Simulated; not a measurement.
`N[SiH2][SiH](O)F` + `C[O][Zn][OH]` → `CO[SiH2][SiH](O)F` + `[NH2][Zn][OH]`  (redistribution)

Calculated with an electronic-structure code (gas phase, PBE0-D4/def2-TZVP geometries, no zero-point term in ΔE). CBS: MP2 limit from def2 TZ/QZ plus the TZ coupled-cluster correction, frozen cores. Functionals use def2-TZVPP. Scalar relativity is left out up to krypton. One conformer a species, not always the lowest.

```csv
level,ΔE (kcal/mol)
ωB97X-V,-7.2
B2PLYP,-7.7
r2SCAN,-6.7
MP2/def2-QZVPP,-8.1
```

Task: What does CCSD(T)/CBS give? (An estimate is asked.)

Result: the program gave: -7.5 kcal/mol. The listed levels differ from it by 0.3, -0.2, 0.8, -0.6 kcal/mol.

Largest T1 diagnostic among the species: 0.017.

Wall-clock times of runs on species here: CCSD(T)/def2-TZVPP single point (2 runs), 9 s to 2.4 min each. They ran on 2 to 4 threads of AMD EPYC 7R13 or Arm Neoverse V2, plus one NVIDIA H100 GPU for one of the runs. Shared hosts and GPUs; development build.
